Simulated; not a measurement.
Program: an electronic-structure code.

A structure relaxed at PBE0-D4/def2-TZVP, charge 0, multiplicity 1:

```xyz
6

Cl   -0.389    2.445   -1.953
Al   -0.133    0.838   -0.669
C     0.745   -0.506    0.227
C    -0.591   -0.463    0.547
H     1.491   -1.199    0.611
H    -1.124   -1.115    1.237
```

Question: Give its formula and SMILES.

Answer: C2H2AlCl, `[Cl][Al]1[CH]=[CH]1`.

Question: Point group (tolerance 0.08 Å, 0.16 Å for H)?

Answer: C2v.

Question: Summarise the bond lengths by kind.

Answer: 1 × Al–Cl 2.073 Å; 2 × Al–C 1.839 Å; 1 × C–C 1.375 Å; 2 × C–H 1.089 Å.

Wall times of runs on this molecule (6 atoms): PBE0-D4/def2-TZVP relaxation, 18 s; PBE0-D4/def2-TZVP vibrational analysis, 74 s. They ran on 2 threads of Arm Neoverse V1. The hosts were shared, and the program was a development build.
